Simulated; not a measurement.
Single points on Au(NCMe)(SH) (C2H4AuNS).

```yaml
crystal:
  periodic: [false, false, false]
  atoms:
    - {symbol: Au, position_ang: [0.097365, 0.049126, -2.238948]}
    - {symbol: N, position_ang: [0.118738, 0.048236, -0.227581]}
    - {symbol: C, position_ang: [0.128229, 0.050235, 0.941705]}
    - {symbol: C, position_ang: [0.145122, 0.057198, 2.391996]}
    - {symbol: H, position_ang: [1.054807, 0.573562, 2.759252]}
    - {symbol: H, position_ang: [0.143985, -0.980126, 2.783684]}
    - {symbol: H, position_ang: [-0.745812, 0.587265, 2.785245]}
    - {symbol: S, position_ang: [0.146071, 0.086267, -4.511850]}
    - {symbol: H, position_ang: [-1.088517, -0.471763, -4.683512]}
basis:
  gaussian: {orbitals: def2-TZVP, initial_orbitals: start.molden}
hamiltonian: {xc: {name: B97M-V}}
scf: {omitted_lower_state_checks: [starts]}
output: {orbitals: {seedname: orbitals}}
```

The file start.molden holds the orbitals of an earlier run on this structure, at another level or in another basis.

```sh
$ dft run in.yaml --threads 4 --pin off --events-out ev --progress --plain --max-ram 3916MiB
```

Output, abridged:

```
Functional definition: B97M-V
1310 factors; their error is unknown
mean field evaluation 1: about -18157.4333 eV, gradient 1.8e1 eV
mean field evaluation 2: about -18157.6460 eV, gradient 2.5e-1 eV
mean field evaluation 4: about -18157.6288 eV, gradient 1.2e-3 eV
mean field -18157.62876874 eV, -667.2805495682 hartree, gradient 3.0e-5 eV, S^2 0.000000; 0 other end points of the search recorded, 0 dependent functions left out
reference -18157.62883864 eV, -667.2805521372 hartree; 29, 29 occupied and 165, 165 virtual orbitals, 1310 factors
Total energy: -18157.62883864 eV, -667.2805521372 hartree
Checks for a lower state left out: starts
```

Run time 4 s (4 threads of INTEL XEON PLATINUM 8581C on a shared host).

The first input with `gaussian: {orbitals: def2-SVP, initial_orbitals: start.molden}`, `hamiltonian: {xc: pbe, dispersion: d4}` (abridged; 0.65 s):

```
Functional definition: PBE
mean field -18144.98859618 eV, -666.8160317948 hartree, gradient 1.6e-5 eV, S^2 0.000000
Total energy: -18145.18112066 eV, -666.8231069386 hartree
Checks for a lower state left out: starts
```

First input, but with `hamiltonian: {xc: hse06, dispersion: d4}` (abridged; 1.8 s):

```
Functional definition: HSE06
mean field -18152.31602724 eV, -667.0853099195 hartree, gradient 1.8e-5 eV, S^2 0.000000
Total energy: -18152.46999534 eV, -667.0909681427 hartree
Checks for a lower state left out: starts
```

The first input with `gaussian: {orbitals: def2-TZVPD, initial_orbitals: start.molden}`, `hamiltonian: {xc: r2scan, dispersion: d4}` (abridged; 2.8 s):

```
Functional definition: r2SCAN
mean field -18159.90433881 eV, -667.3641752261 hartree, gradient 1.5e-5 eV, S^2 0.000000
Total energy: -18159.95140625 eV, -667.3659049225 hartree
Checks for a lower state left out: starts
```

First input, but with `hamiltonian: {xc: pbe, dispersion: d4}` (abridged; 1.1 s):

```
Functional definition: PBE
mean field -18153.09326936 eV, -667.1138730403 hartree, gradient 2.1e-5 eV, S^2 0.000000
Total energy: -18153.28579497 eV, -667.1209482261 hartree
Checks for a lower state left out: starts
```

As the first input, with `hamiltonian: {xc: {text: "exchange = 0.95*pbe_x + 0.05*exact_x\ncorrelation = pbe_c"}}` (abridged; 1.6 s):

```
Functional definition: unnamed
mean field -18152.99451199 eV, -667.1102437740 hartree, gradient 2.4e-5 eV, S^2 0.000000
Total energy: -18152.99455571 eV, -667.1102453808 hartree
Checks for a lower state left out: starts
```

The first input with `hamiltonian: {xc: hf}` (abridged; 1 s):

```
Functional definition: HF
mean field -18093.80124497 eV, -664.9349313335 hartree, gradient 2.6e-5 eV, S^2 0.000000
Total energy: -18093.80124497 eV, -664.9349313335 hartree
Checks for a lower state left out: starts
```

Geometry: PBE-D4/def2-SVP.

In the def2 sets Au takes a core potential; there is no spin–orbit coupling. HSE06 is defined as in plane-wave codes, on full-range PBE exchange.

Hardware for the timed runs behind this: 4 threads of Intel Xeon Platinum 8581C. The machines were shared, and the program was a development build.
